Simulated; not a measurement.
Reactions of `C=CC(O)=S`.

Gas-phase electronic energies from the program, PBE0-D4/def2-TZVP geometries. CCSD(T)/CBS is the MP2 limit (def2-TZVPP, def2-QZVPP) plus CCSD(T) − MP2 in def2-TZVPP, frozen cores. This one scheme is used for every species. DFT in def2-TZVPP. One conformer a species, not always the lowest.

```tsv
reaction	HF/CBS(def2) (kJ/mol)	r2SCAN-D4 (kJ/mol)	B2PLYP (kJ/mol)
`C=CC(O)=S` + NH₃ → `NC(O)=S` + ethylene	-41	-21	-20
`C=CC(O)=S` + SiH₄ → `C=CC([SiH3])=S` + H₂O	30	26	19
`C=CC(O)=S` + CH₃SH → `CSC(O)=S` + ethylene	38	15	21
`C=CC(O)=S` + `N[SiH2]S` → `C=CS[SiH2]N` + `OC=S`	67	59	58
`C=CC(O)=S` + `OBS` → `C=CSBO` + `OC=S`	74	69	66
```

Problem. Give the CCSD(T)/CBS values in the same order. (Best estimate.)

Solution. Computed: -13, 1, 20, 58, 66 kJ/mol.

Largest T1 diagnostic: 0.018, for `C=CC(O)=S`.

Wall times of runs on species here: CCSD(T)/def2-TZVPP single point (14 runs), 0.3 s to 3 min each. They ran on 2 to 4 threads of various AMD EPYC, Arm Neoverse and Intel Xeon processors (where recorded). Some shared hosts; development build.
